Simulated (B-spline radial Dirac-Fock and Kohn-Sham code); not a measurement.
**What relativity does to the binding energies of Mt¹⁸⁺**

System: meitnerium as Mt¹⁸⁺ in the configuration [Rn] 5f5 (tabulated as the ground configuration, which this calculation does not bear out).

Both columns are ΔSCF binding energies of the configuration average from a B-spline atomic structure program: non-relativistic Hartree-Fock with a point nucleus, and Dirac-Fock with a finite nucleus and the Coulomb interaction alone, averaged over the two j levels with weights 2j+1.

| shell | Hartree-Fock (eV) | Dirac-Fock (eV) | shift (eV) | shift (%) |
| --- | --- | --- | --- | --- |
| 1s | 144020.9 | 179108.2 | +35087.37 | +24.36 |
| 2s | 26391.3 | 36430.6 | +10039.26 | +38.04 |
| 2p | 25658.1 | 29178.7 | +3520.65 | +13.72 |
| 3s | 7437.3 | 10084.7 | +2647.42 | +35.60 |
| 3p | 7067.1 | 8090.4 | +1023.32 | +14.48 |
| 3d | 6382.3 | 6342.8 | -39.46 | -0.62 |
| 4s | 2410.7 | 3182.5 | +771.87 | +32.02 |
| 4p | 2228.4 | 2517.2 | +288.88 | +12.96 |
| 4d | 1888.4 | 1869.6 | -18.73 | -0.99 |
| 4f | 1410.6 | 1323.3 | -87.31 | -6.19 |
| 5s | 893.5 | 1117.8 | +224.23 | +25.09 |
| 5p | 810.2 | 886.6 | +76.37 | +9.43 |
| 5d | 656.6 | 644.2 | -12.38 | -1.89 |
| 5f | 468.0 | 441.3 | -26.66 | -5.70 |
| 6s | 406.5 | 477.0 | +70.45 | +17.33 |
| 6p | 368.3 | 391.2 | +22.94 | +6.23 |

Relativity binds 1s, 2s, 2p, 3s, 3p, 4s, 4p, 5s, 5p, 6s, 6p more strongly, among those listed most of all 2s in relative terms, and 3d, 4d, 4f, 5d, 5f more weakly, because the contracted s and p shells screen the nucleus better.
